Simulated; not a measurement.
Reactions of C₂H₈BGeN (`BC(=C)[NH][GeH3]`).

Isolated molecules relaxed with PBE0-D4/def2-TZVP; ΔE leaves out vibrations. CCSD(T)/CBS adds triple-zeta CCSD(T) − MP2 to the extrapolated MP2 energy (def2 sets, frozen cores). This one scheme is used for every species, atoms too. DFT in def2-TZVPP. No spin–orbit coupling; open shells (•) take unrestricted orbitals. Spin–orbit coupling would lower the free atoms: a little for B, C; clearly for Ge. Bonds to Br, Ge, Se are less sure, by a few kJ/mol each and by 10 to 20 or more in all where they break to atoms, as the def2 sets lack core-valence functions. Scalar relativity is left out up to krypton. Each species was taken in one conformer, which may not be the lowest.

```json
{"reaction": "`BC(=C)[NH][GeH3]` + `N=CO` → `BOC=N` + `C=C[NH][GeH3]`", "PBE0-D4 (kJ/mol)": "-79", "ωB97X-V (kJ/mol)": "-88", "B2PLYP (kJ/mol)": "-90", "HF/CBS(def2) (kJ/mol)": "-105", "CCSD(T)/CBS(def2) (kJ/mol)": "-85"}
{"reaction": "`BC(=C)[NH][GeH3]` + `[SiH3][SiH2][SeH]` → `B[Se][SiH2][SiH3]` + `C=C[NH][GeH3]`", "PBE0-D4 (kJ/mol)": "-64", "ωB97X-V (kJ/mol)": "-62", "B2PLYP (kJ/mol)": "-63", "HF/CBS(def2) (kJ/mol)": "-61", "CCSD(T)/CBS(def2) (kJ/mol)": "-64"}
{"reaction": "`BC(=C)[NH][GeH3]` + HBr → `BC(=C)Br` + `[NH2][GeH3]`", "PBE0-D4 (kJ/mol)": "18", "ωB97X-V (kJ/mol)": "14", "B2PLYP (kJ/mol)": "10", "HF/CBS(def2) (kJ/mol)": "5", "CCSD(T)/CBS(def2) (kJ/mol)": "11"}
{"reaction": "`BC(=C)[NH][GeH3]` → B• + 2 C• + Ge• + 8 H• + N•", "PBE0-D4 (kJ/mol)": "4603", "ωB97X-V (kJ/mol)": "4607", "B2PLYP (kJ/mol)": "4551", "HF/CBS(def2) (kJ/mol)": "3358", "CCSD(T)/CBS(def2) (kJ/mol)": "4583"}
{"reaction": "`BC(=C)[NH][GeH3]` + `C=C([SiH3])S` → `BSC(=C)[SiH3]` + `C=C[NH][GeH3]`", "PBE0-D4 (kJ/mol)": "-85", "ωB97X-V (kJ/mol)": "-82", "B2PLYP (kJ/mol)": "-82", "HF/CBS(def2) (kJ/mol)": "-78", "CCSD(T)/CBS(def2) (kJ/mol)": "-81"}
{"reaction": "`BC(=C)[NH][GeH3]` → `B[CH]([GeH3])C=N`", "PBE0-D4 (kJ/mol)": "2", "ωB97X-V (kJ/mol)": "4", "B2PLYP (kJ/mol)": "9", "HF/CBS(def2) (kJ/mol)": "21", "CCSD(T)/CBS(def2) (kJ/mol)": "3"}
{"reaction": "`BC(=C)[NH][GeH3]` + `CSCF` → `C[S][GeH3]` + `BC(=C)NCF`", "PBE0-D4 (kJ/mol)": "-54", "ωB97X-V (kJ/mol)": "-50", "B2PLYP (kJ/mol)": "-49", "HF/CBS(def2) (kJ/mol)": "-53", "CCSD(T)/CBS(def2) (kJ/mol)": "-46"}
{"reaction": "`BC(=C)[NH][GeH3]` + H₂ → `C=C[NH][GeH3]` + BH₃", "PBE0-D4 (kJ/mol)": "15", "ωB97X-V (kJ/mol)": "7", "B2PLYP (kJ/mol)": "7", "HF/CBS(def2) (kJ/mol)": "-24", "CCSD(T)/CBS(def2) (kJ/mol)": "14"}
```

Largest T1 diagnostic: 0.015, for `BOC=N`.

Wall-clock times of runs on species here (2 to 13 atoms): PBE0-D4/def2-TZVPP single point (17 runs), 0.05 to 6.5 s each on 2 to 4 threads, plus one NVIDIA H100 GPU for 2 of the runs; wB97X-V/def2-TZVPP single point (17 runs), 0.15 to 13 s each on 2 to 4 threads, plus one NVIDIA H100 GPU for 2 of the runs; PBE0-D4/def2-TZVP relaxation (17 runs), 0.15 to 63 s each on 2 to 4 threads, plus one NVIDIA H100 GPU for 2 of the runs; CCSD(T)/def2-TZVPP single point (17 runs), 0.1 s to 6.3 min each on 2 to 4 threads, plus one NVIDIA H100 GPU for 2 of the runs; PBE0-D4/def2-TZVP vibrational analysis (14 runs), 0.15 s to 3.8 min each on 2 to 4 threads. They ran on various AMD EPYC, Arm Neoverse and Intel Xeon processors (where recorded). Some hosts and some GPUs were shared, so the times are rough. The program was a development build.
